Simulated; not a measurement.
Values are calculated unless marked as measured or tabulated.
The francium ion Fr8+, 79 electrons, occupied as [Xe] 4f14 5d10 6s1 (the NIST ground configuration).

Code: a radial shooting solver on a logarithmic mesh with Libxc functionals. Model: non-relativistic Kohn-Sham, TPSS, spin-polarised, spherical densities, point nucleus; open shells are filled with parallel spins first (spin-orbit coupling, left out, can overturn this in heavy ions); meta-GGA in the generalised Kohn-Sham scheme; relativity is left out, which matters for an element this heavy.

Energy parts (hartree):
| part | energy |
|---|---|
| total | -22465.1628 |
| kinetic | 22460.5450 |
| electron-nucleus | -53076.6668 |
| Hartree | 8545.6956 |
| exchange-correlation | -394.7366 |

Orbitals (lengths in bohr, moments of r in powers of bohr; r(max) is where P^2 peaks):
orbital  occ.  eigenvalue (hartree)      <r^2>   <1/r>   r(max)       <r^4>
1s up       1             -3290.798  0.0004037   86.46  0.01154   4.105e-07
1s down     1             -3290.797  0.0004037   86.46  0.01154   4.105e-07
2s up       1             -565.8357   0.006230   20.45  0.06254  0.00006491
2s down     1             -565.8346   0.006230   20.45  0.06254  0.00006491
2p up       3             -546.2046   0.004584   20.48  0.04845  0.00004041
2p down     3             -546.2035   0.004584   20.48  0.04845  0.00004041
3s up       1             -141.7001    0.03789   8.007   0.1697    0.002129
3s down     1             -141.6989    0.03789   8.007   0.1697    0.002129
3p up       3             -132.2511    0.03470   7.964   0.1592    0.001861
3p down     3             -132.2499    0.03470   7.964   0.1592    0.001861
3d up       5             -114.6694    0.02643   7.906   0.1245    0.001207
3d down     5             -114.6683    0.02643   7.906   0.1245    0.001207
4s up       1             -36.55955     0.1743   3.578   0.3730     0.04325
4s down     1             -36.55793     0.1743   3.578   0.3731     0.04324
4p up       3             -32.29434     0.1763   3.496   0.3706     0.04527
4p down     3             -32.29254     0.1763   3.496   0.3706     0.04527
4d up       5             -24.40025     0.1786   3.333   0.3595     0.04927
4d down     5             -24.39820     0.1786   3.334   0.3595     0.04925
4f up       7             -13.59126     0.1783   3.066   0.3106     0.05796
4f down     7             -13.58887     0.1783   3.066   0.3106     0.05793
5s up       1             -10.04252     0.7817   1.602   0.7871      0.8571
5s down     1             -10.03594     0.7805   1.603   0.7873      0.8530
5p up       3              -8.48480     0.8674   1.511   0.8172       1.074
5p down     3              -8.47684     0.8650   1.512   0.8173       1.066
5d up       5              -5.81926      1.130   1.307   0.8962       1.907
5d down     5              -5.80539      1.122   1.311   0.8953       1.876
6s up       1              -3.86743      3.297  0.7520    1.649       14.78
6s down     0              -3.81448      3.301  0.7510    1.650       14.79
6p up       0              -3.36501      3.854  0.6938    1.775       20.30
6p down     0              -3.31472      3.855  0.6921    1.782       20.25
7s up       0              -2.09425      9.988  0.4371    3.046       131.6

The highest occupied level is 6s up at -105.24 eV. Summed over all electrons, <r^2> = 27.59 bohr^2, which gives a Langevin (diamagnetic) susceptibility term of -21.9 x 10^-6 cm^3/mol. The spin density at the nucleus is 77.46 e/bohr^3 (1s 0.22, 2s 0.09, 3s 0.06, 4s 0.01, 5s -0.15, 6s 77.22). The electron density at the nucleus is 4.744e+05 e/bohr^3. Virial ratio -V/T = 2.00021. Spin moment in Bohr magnetons: 1. The density falls to 0.001 e/bohr^3 at r = 2.82 bohr. For comparison, the ionisation energy in NIST's Atomic Spectra Database is 120 eV (theoretical). In exact Kohn-Sham theory the highest level is minus the ionisation energy, but local and semilocal functionals leave it too shallow, through self-interaction and a potential that decays too fast; potentials with the right tail come closer.

Timing: the run behind this took 0.3 s (wall time) on one thread (processor not recorded).
